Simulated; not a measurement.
The numbers below are computed, except where a source is named.
Species: neutral cerium. Configuration: [Xe] 4f1 5d1 6s2. Code: a radial shooting solver on a logarithmic mesh with Libxc functionals. Model: Dirac Kohn-Sham, LDA (Slater exchange, Perdew-Wang correlation), spin-unpolarised, spherical densities, finite nucleus; open shells fill j = l - 1/2 first; Fermi nuclear charge, rms radius 4.8771 fm.

Radial electron density D(r) = 4 pi r^2 rho(r):

```
   r/bohr * D(r) (the largest magnitude, 96.6, reaches the edge; | marks zero)
 0.002979 |        *
 0.004037 |             *
 0.005515 |                    *
 0.007475 |                            *
  0.01021 |                                    *
  0.01384 |                                          *
  0.01876 |                                           *
  0.02562 |                                        *
  0.03473 |                                      *
  0.04744 |                                            *
   0.0643 |                                                      *
  0.08784 |                                                      *
    0.119 |                                           *
   0.1626 |                                           *
   0.2204 |                                                *
   0.2987 |                                 *
   0.4081 |                 *
   0.5531 |                   *
   0.7556 |               *
    1.024 |       *
    1.399 |    *
    1.896 |  *
     2.59 |*
    3.511 |*
    4.758 *
      6.5 *
    8.809 *
    12.03 *
```

D(r) has 4 maxima, at r = 0.0173, 0.0761, 0.213, 0.594 bohr, and minima at 0.0334, 0.141, 0.435 bohr, inside which lie 2.02, 11.19, 29.02 electrons.

The calculation behind this took 2.8 s on one thread (processor not recorded).
